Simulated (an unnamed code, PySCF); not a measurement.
Input for the unnamed code:
Unnamed-code input:
```yaml
crystal:
  periodic: [false, false, false]
  atoms:
    - {symbol: C, position_ang: [-0.07943100, 0.61048000, -0.06917100]}
    - {symbol: O, position_ang: [0.08695300, 1.81600400, -0.06917100]}
    - {symbol: O, position_ang: [-1.31588000, 0.04088400, -0.06917100]}
    - {symbol: H, position_ang: [-1.94707700, 0.78950200, -0.06917100]}
    - {symbol: C, position_ang: [0.99434500, -0.43682800, -0.06917100]}
    - {symbol: H, position_ang: [1.96875800, 0.04778500, -0.06917100]}
    - {symbol: H, position_ang: [0.88923000, -1.07243300, 0.81257600]}
    - {symbol: H, position_ang: [0.88923000, -1.07243300, -0.95091800]}
    - {symbol: H, position_ang: [-1.48613000, -0.72296300, 0.55336600]}
basis:
  gaussian:
    orbitals: STO-3G
total_charge: 1
magnetization: {spin_polarized: false}
correlation: {method: ccsd_t, electrons: outside_noble_gas}
accuracy: high
```

Problem. Give the equivalent PySCF input.

Solution. One answer among several that fit: 
```python
from pyscf import gto, scf, cc

mol = gto.Mole()
mol.atom = '''
    C    -0.07943100    0.61048000   -0.06917100
    O     0.08695300    1.81600400   -0.06917100
    O    -1.31588000    0.04088400   -0.06917100
    H    -1.94707700    0.78950200   -0.06917100
    C     0.99434500   -0.43682800   -0.06917100
    H     1.96875800    0.04778500   -0.06917100
    H     0.88923000   -1.07243300    0.81257600
    H     0.88923000   -1.07243300   -0.95091800
    H    -1.48613000   -0.72296300    0.55336600
'''
mol.basis = 'sto-3g'
mol.charge = 1
mol.verbose = 4
mol.build()

mf = scf.RHF(mol)
mf.kernel()

mycc = cc.CCSD(mf, frozen=4)
mycc.kernel()
et = mycc.ccsd_t()
print('E(CCSD(T)) = %.10f' % (mycc.e_tot + et))
```

Both were run: the unnamed code gave -225.417170 Eh and PySCF -225.417170 Eh, 0.000 mEh apart.
